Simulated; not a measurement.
Calculated with an electronic-structure code (gas phase, PBE0-D4/def2-TZVP geometries, no zero-point term in ΔE). CCSD(T)/CBS adds triple-zeta CCSD(T) − MP2 to the extrapolated MP2 energy (def2 sets, frozen cores). This one scheme is used for every species. DFT in def2-TZVPP. Each species was taken in one conformer, which may not be the lowest.

Consider the formal exchange of groups at the Al–S bond: `C[SiH2][AlH][S][AlH2]` + `BC` → `C[BH][AlH][SiH2]C` + `[AlH2][SH]`.

CCSD(T)/CBS gives +161.0 kJ/mol.

**Question.** Another level gave +155.5 kJ/mol. Which?
A. CCSD/def2-TZVPP
B. SCS-MP2/def2-TZVPP
C. MP2/def2-TZVPP
D. PBE0/def2-TZVPP

**Answer.** A. CCSD/def2-TZVPP 155.5, MP2/def2-TZVPP 170.6, SCS-MP2/def2-TZVPP 165.3, PBE0 149.6 kJ/mol.

Largest T1 diagnostic among the species: 0.012.

From PBE to PBE0 (25 % exact exchange), in def2-TZVPP and without D4, ΔE moves by +7.8 kJ/mol. The D4 term adds +8.2 kJ/mol with B3LYP and +4.4 kJ/mol with PBE0; it sums over pairs of atoms, weighted by their polarisabilities, and B3LYP, whose exchange is more repulsive, gets the larger term.

CCSD(T)/CBS has its own doubt, a few kJ/mol and more with outer-core shells, so smaller differences from it don't rank the levels.

B3LYP here is the variant with VWN-RPA as its local correlation; programs differ in this.

Wall-clock times of runs on species here (5 to 15 atoms): PBE0-D4/def2-TZVPP single point (4 runs), 1.3 to 6 s each; CCSD(T)/def2-TZVPP single point (4 runs), 5.5 s to 22 min each. They ran on 2 to 4 threads of Arm Neoverse V1 (where recorded). Some hosts were shared, and the program was a development build.
